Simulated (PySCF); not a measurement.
Species: Zr(C5H4I)Cl3, C5H4Cl3IZr (singlet state).
Bonds: Zr1–C2, Zr1–C4, Zr1–C5, Zr1–C6, Zr1–C7, Zr1–Cl12, Zr1–Cl13, Zr1–Cl14, C2–I3, C2–C4, C2–C7, C4–C5, C5–C6, C6–C7. Hydrogens: H8 on C4; H9 on C5; H10 on C6; H11 on C7.

NICS = −σ at a ghost point: NICS(0) at the centroid of the ring atoms, NICS(1) 1 Å to either side along the normal of their mean plane, zz for the tensor component along that normal. Level: GIAO KT2/pcSseg-1 (def2-TZVP on I, def2-TZVP on Zr) (PySCF, non-relativistic apart from core potentials, gas phase) on the PBE0-D3(BJ)/def2-SVP geometry, one conformer. Atoms past krypton carry core potentials. Spin–orbit coupling is left out although an atom past zinc is present.

Ring bond lengths (Å): C2–C4 1.418, C4–C5 1.415, C5–C6 1.417, C6–C7 1.415, C7–C2 1.418.

Task: What do the NICS probes read (ppm)?

Result: 
| ring | type | NICS(0) | NICS(1), two faces | NICS(1)zz, two faces | rms pucker (Å) | centre to ring atoms, mean (Å) |
| --- | --- | --- | --- | --- | --- | --- |
| C2–C4–C5–C6–C7 | 5-membered carbocycle | -17.4 | -10.4 / -25.1 | -25.1 / -14.0 | 0.00 | 1.20 |

Task: What can be read from them?

Result: 
- C2–C4–C5–C6–C7: mean NICS(1)zz -19.5 ppm, shielded. C2, C4, C5, C6, C7 have four or more neighbours, so the value isn't read as a sign of a π ring current. The two faces differ by 11.1 ppm, so no symmetry operation interchanges them.

Task: At the first NICS(1) probe listed for ring C2–C4–C5–C6–C7, 1 Å off the ring, how large is the induced field along the normal in 11.7 T applied along it?

Result: NICSzz × B0 = -25.1 ppm × 11.7 T = -294 μT, against the applied field.

Task: How do the values depend on the level or the medium?

Result: 
```csv
level,"NICS(0), C2–C4–C5–C6–C7","mean NICS(1)zz, C2–C4–C5–C6–C7"
"KT2/pcSseg-1 (def2-TZVP on I, def2-TZVP on Zr), gas",-17.4,-19.5
"PBE0/pcSseg-1 (def2-TZVP on I, def2-TZVP on Zr), gas",-17.7,-22.6
```

The geometry is the same throughout.

Time and hardware: two timed runs behind this (inputs of 14 atoms) needed 1.8 min of wall time each, on one thread of Arm Neoverse V1. The machines were shared with other jobs, which can slow a run.
